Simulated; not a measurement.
Relaxation of aminoborane (intended: SMILES BN; torsions set: H3-B1-N2-H5 = 120 deg). Method: PBE/def2-TZVP, restricted as run.

Input:
```yaml
crystal:
  periodic: [false, false, false]
  atoms:
    - { symbol: B, position_ang: [-0.6857, 0.0335, -0.0048] }
    - { symbol: N, position_ang: [0.6896, -0.0338, 0.0036] }
    - { symbol: H, position_ang: [-1.3014, -0.9627, -0.0257] }
    - { symbol: H, position_ang: [-1.2011, 1.0851, 0.0103] }
    - { symbol: H, position_ang: [1.2761, 0.3678, -0.709] }
    - { symbol: H, position_ang: [1.2226, -0.4897, 0.7257] }
basis:
  gaussian: { orbitals: def2-TZVP }
hamiltonian:
  xc: pbe
magnetization:
  spin_polarized: false
relax:
  f_tol: 0.004
  max_steps: 150
  escape_saddle: false
```

Output:

```
[...]
integrals: 0.01 GiB planned
500 factors; their error is unknown
mean field: 0.16 GiB planned
mean field evaluation 1: about -2219.5439 eV, gradient 6.9e1 eV
mean field evaluation 2: about -2187.3172 eV, gradient 1.2e2 eV
mean field evaluation 4: about -2228.5462 eV, gradient 9.3e0 eV
mean field evaluation 8: about -2228.7918 eV, gradient 1.9e-1 eV
mean field evaluation 16: about -2228.7813 eV, gradient 1.9e-5 eV
mean field -2228.78129096 eV, -81.9062017206 hartree, gradient 1.9e-5 eV, S^2 0.000000; 0 other end points of the search recorded, 0 dependent functions left out
the calculation of the forces begins
reference -2228.78132646 eV, -81.9062030253 hartree; 8, 8 occupied and 78, 78 virtual orbitals, 500 factors
relax step   1: F+E_penalty+E_count = -2228.78129096 eV  Δ(F+E_penalty+E_count) = +0.000e0 eV  max|allowed force component| = 1.949e0 eV/Å  Δτ_max = 0.0000 Å  (25 SCF iters, accepted)
these checks for a lower state are left out or cut short: starts, cluster_reference, orbital_swaps, neighbouring_geometries, increment
integrals: 0.01 GiB planned
500 factors; their error is unknown
mean field: 0.16 GiB planned
mean field -2229.45971253 eV, -81.9311332533 hartree, gradient 2.5e-5 eV, S^2 0.000000; 0 other end points of the search recorded, 0 dependent functions left out
the calculation of the forces begins
reference -2229.45974858 eV, -81.9311345784 hartree; 8, 8 occupied and 78, 78 virtual orbitals, 500 factors
relax step   2: F+E_penalty+E_count = -2229.45971253 eV  Δ(F+E_penalty+E_count) = -6.784e-1 eV  max|allowed force component| = 9.742e-1 eV/Å  Δτ_max = 0.1959 Å  (32 SCF iters, accepted)
these checks for a lower state are left out or cut short: starts, cluster_reference, orbital_swaps, neighbouring_geometries, increment
integrals: 0.01 GiB planned
500 factors; their error is unknown
mean field: 0.16 GiB planned
mean field evaluation 32: about -2229.8287 eV, gradient 2.6e-5 eV
mean field -2229.82870826 eV, -81.9446935963 hartree, gradient 2.6e-5 eV, S^2 0.000000; 0 other end points of the search recorded, 0 dependent functions left out
the calculation of the forces begins
reference -2229.82874396 eV, -81.9446949081 hartree; 8, 8 occupied and 78, 78 virtual orbitals, 500 factors
relax step   3: F+E_penalty+E_count = -2229.82870826 eV  Δ(F+E_penalty+E_count) = -3.690e-1 eV  max|allowed force component| = 7.928e-1 eV/Å  Δτ_max = 0.1928 Å  (25 SCF iters, accepted)
these checks for a lower state are left out or cut short: starts, cluster_reference, orbital_swaps, neighbouring_geometries, increment
integrals: 0.01 GiB planned
500 factors; their error is unknown
mean field: 0.16 GiB planned
mean field -2229.89164231 eV, -81.9470063800 hartree, gradient 5.6e-6 eV, S^2 0.000000; 0 other end points of the search recorded, 0 dependent functions left out
the calculation of the forces begins
reference -2229.89167792 eV, -81.9470076885 hartree; 8, 8 occupied and 78, 78 virtual orbitals, 500 factors
relax step   4: F+E_penalty+E_count = -2229.89164231 eV  Δ(F+E_penalty+E_count) = -6.293e-2 eV  max|allowed force component| = 7.400e-1 eV/Å  Δτ_max = 0.2000 Å  (27 SCF iters, accepted)
these checks for a lower state are left out or cut short: starts, cluster_reference, orbital_swaps, neighbouring_geometries, increment
integrals: 0.01 GiB planned
500 factors; their error is unknown
mean field: 0.16 GiB planned
mean field -2229.92469574 eV, -81.9482210713 hartree, gradient 2.1e-5 eV, S^2 0.000000; 0 other end points of the search recorded, 0 dependent functions left out
the calculation of the forces begins
reference -2229.92473152 eV, -81.9482223860 hartree; 8, 8 occupied and 78, 78 virtual orbitals, 500 factors
relax step   5: F+E_penalty+E_count = -2229.92469574 eV  Δ(F+E_penalty+E_count) = -3.305e-2 eV  max|allowed force component| = 4.876e-1 eV/Å  Δτ_max = 0.1225 Å  (27 SCF iters, accepted)
these checks for a lower state are left out or cut short: starts, cluster_reference, orbital_swaps, neighbouring_geometries, increment
integrals: 0.01 GiB planned
500 factors; their error is unknown
mean field: 0.16 GiB planned
mean field -2229.96174512 eV, -81.9495826107 hartree, gradient 2.2e-5 eV, S^2 0.000000; 0 other end points of the search recorded, 0 dependent functions left out
the calculation of the forces begins
reference -2229.96178101 eV, -81.9495839298 hartree; 8, 8 occupied and 78, 78 virtual orbitals, 500 factors
relax step   6: F+E_penalty+E_count = -2229.96174512 eV  Δ(F+E_penalty+E_count) = -3.705e-2 eV  max|allowed force component| = 2.337e-1 eV/Å  Δτ_max = 0.1002 Å  (27 SCF iters, accepted)
these checks for a lower state are left out or cut short: starts, cluster_reference, orbital_swaps, neighbouring_geometries, increment
integrals: 0.01 GiB planned
500 factors; their error is unknown
mean field: 0.16 GiB planned
mean field -2229.96337268 eV, -81.9496424225 hartree, gradient 2.2e-5 eV, S^2 0.000000; 0 other end points of the search recorded, 0 dependent functions left out
the calculation of the forces begins
reference -2229.96340855 eV, -81.9496437408 hartree; 8, 8 occupied and 78, 78 virtual orbitals, 500 factors
relax step   7: F+E_penalty+E_count = -2229.96337268 eV  Δ(F+E_penalty+E_count) = -1.628e-3 eV  max|allowed force component| = 4.618e-2 eV/Å  Δτ_max = 0.0082 Å  (28 SCF iters, accepted)
these checks for a lower state are left out or cut short: starts, cluster_reference, orbital_swaps, neighbouring_geometries, increment
integrals: 0.01 GiB planned
500 factors; their error is unknown
mean field: 0.16 GiB planned
mean field evaluation 64: about -2229.9634 eV, gradient 5.2e-5 eV
mean field -2229.96337935 eV, -81.9496426677 hartree, gradient 2.2e-5 eV, S^2 0.000000; 0 other end points of the search recorded, 0 dependent functions left out
the calculation of the forces begins
reference -2229.96341522 eV, -81.9496439860 hartree; 8, 8 occupied and 78, 78 virtual orbitals, 500 factors
relax step   8: F+E_penalty+E_count = -2229.96337935 eV  Δ(F+E_penalty+E_count) = -6.671e-6 eV  max|allowed force component| = 4.433e-2 eV/Å  Δτ_max = 0.0027 Å  (29 SCF iters, accepted)
these checks for a lower state are left out or cut short: starts, cluster_reference, orbital_swaps, neighbouring_geometries, increment
integrals: 0.01 GiB planned
500 factors; their error is unknown
mean field: 0.16 GiB planned
mean field -2229.96341554 eV, -81.9496439976 hartree, gradient 8.0e-6 eV, S^2 0.000000; 0 other end points of the search recorded, 0 dependent functions left out
the calculation of the forces begins
reference -2229.96345141 eV, -81.9496453158 hartree; 8, 8 occupied and 78, 78 virtual orbitals, 500 factors
relax step   9: F+E_penalty+E_count = -2229.96341554 eV  Δ(F+E_penalty+E_count) = -3.619e-5 eV  max|allowed force component| = 8.950e-4 eV/Å  Δτ_max = 0.0012 Å  (21 SCF iters, accepted)
integrals: 0.01 GiB planned
500 factors; their error is unknown
mean field: 0.16 GiB planned
mean field -2229.96341554 eV, -81.9496439976 hartree, gradient 8.0e-6 eV, S^2 0.000000; 1 other end points of the search recorded, 0 dependent functions left out
the calculation of the forces begins
reference -2229.96345141 eV, -81.9496453158 hartree; 8, 8 occupied and 78, 78 virtual orbitals, 500 factors
Total energy: -2229.96345141 eV, -81.9496453158 hartree
Atom 0 at    -0.688205     0.034140    -0.004358 Å, force     0.000835    -0.000114    -0.000070 eV/Å
Atom 1 at     0.702999    -0.034802     0.004475 Å, force     0.000628     0.000003     0.000090 eV/Å
Atom 2 at    -1.318520    -0.906871     0.400489 Å, force    -0.000341    -0.000245     0.000143 eV/Å
Atom 3 at    -1.217232     1.032584    -0.416587 Å, force    -0.000323     0.000354    -0.000119 eV/Å
Atom 4 at     1.301289     0.717772    -0.320655 Å, force    -0.000483    -0.000893     0.000362 eV/Å
Atom 5 at     1.219770    -0.842623     0.336737 Å, force    -0.000317     0.000895    -0.000405 eV/Å
Dipole moment:     0.431887    -0.021396     0.002758 e Å
```

Vibrations at the relaxed geometry, end of the output:

```
mean field -2229.96339783 eV, -81.9496433469 hartree, gradient 2.8e-6 eV, S^2 0.000000; 0 other end points of the search recorded, 0 dependent functions left out
the calculation of the forces begins
reference -2229.96343373 eV, -81.9496446661 hartree; 8, 8 occupied and 78, 78 virtual orbitals, 500 factors
Total energy: -2229.96345171 eV, -81.9496453267 hartree
Atom 0 at    -0.688205     0.034140    -0.004358 Å, force     0.000834    -0.000113    -0.000071 eV/Å
Atom 1 at     0.702999    -0.034802     0.004475 Å, force     0.000631     0.000004     0.000090 eV/Å
Atom 2 at    -1.318520    -0.906871     0.400489 Å, force    -0.000341    -0.000241     0.000143 eV/Å
Atom 3 at    -1.217232     1.032584    -0.416587 Å, force    -0.000322     0.000349    -0.000120 eV/Å
Atom 4 at     1.301289     0.717772    -0.320655 Å, force    -0.000484    -0.000894     0.000365 eV/Å
Atom 5 at     1.219770    -0.842623     0.336737 Å, force    -0.000318     0.000896    -0.000408 eV/Å
Dipole moment:     0.431886    -0.021396     0.002758 e Å
Vibrations: 611.13 723.08 848.09 972.52 1102.05 1121.46 1332.43 1595.50 2522.70 2604.98 3496.13 3585.05 cm⁻¹, zero-point energy 1.271775 eV
```

Outcome: the intended bonds are there; minimum. Bonds are judged by distance (1.2 times the sum of covalent radii, 1.32 for bridging hydrogen, 1.5 where pieces are held stiffly; atoms across a flat four-ring of two O, N, S or halogen bridges, and doubly bridged s-block atoms, are not joined).
